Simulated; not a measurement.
The mendelevium ion Md12+, 89 electrons, occupied as [Hg] 5f7 6p2 (the NIST ground configuration). All-electron calculation, scalar-relativistic Kohn-Sham, r2SCAN, spin-polarised, spherical densities, finite nucleus; open shells are filled with parallel spins first (spin-orbit coupling, left out, can overturn this in heavy ions); meta-GGA in the generalised Kohn-Sham scheme; Fermi nuclear charge, rms radius 5.89 fm (estimated from 0.836 A^(1/3) + 0.57 fm). Program: a radial shooting solver on a logarithmic mesh with Libxc functionals.

Unscreened Slater integrals over Kohn-Sham orbitals (hartree). They are taken over the spin-up orbitals.

integral,value
"F0(6p,6p)",0.71105
"F2(6p,6p)",0.39302
"F0(6p,5f)",0.81042
"F2(6p,5f)",0.35550
"G2(6p,5f)",0.18022
"G4(6p,5f)",0.14591
"F0(6p,6s)",0.75554
"G1(6p,6s)",0.47811
"F0(6p,5d)",0.84581
"F2(6p,5d)",0.31498
"G1(6p,5d)",0.091002
"G3(6p,5d)",0.091067
"F0(5f,5f)",1.0404
"F2(5f,5f)",0.53874
"F4(5f,5f)",0.36115
"F6(5f,5f)",0.26893
"F0(5f,6s)",0.89464
"G3(5f,6s)",0.24374
"F0(5f,5d)",1.1337
"F2(5f,5d)",0.57732
"F4(5f,5d)",0.38561
"G1(5f,5d)",0.71212
"G3(5f,5d)",0.44815
"G5(5f,5d)",0.32318
"F0(6s,6s)",0.81597
"F0(6s,5d)",0.94391
"G2(6s,5d)",0.16699
"F0(5d,5d)",1.2623
"F2(5d,5d)",0.67068
"F4(5d,5d)",0.45998

Derived for the open shells (J is the average intra-shell exchange parameter used in DFT+U). 5f: F4/F2 = 0.670, F6/F2 = 0.499, J = (286 F2 + 195 F4 + 250 F6)/6435 = 0.04534 hartree. 6p: J = F2/5 = 0.07860 hartree.

Run time: the calculation behind this needed 0.34 s (wall time) on one thread (processor not recorded).
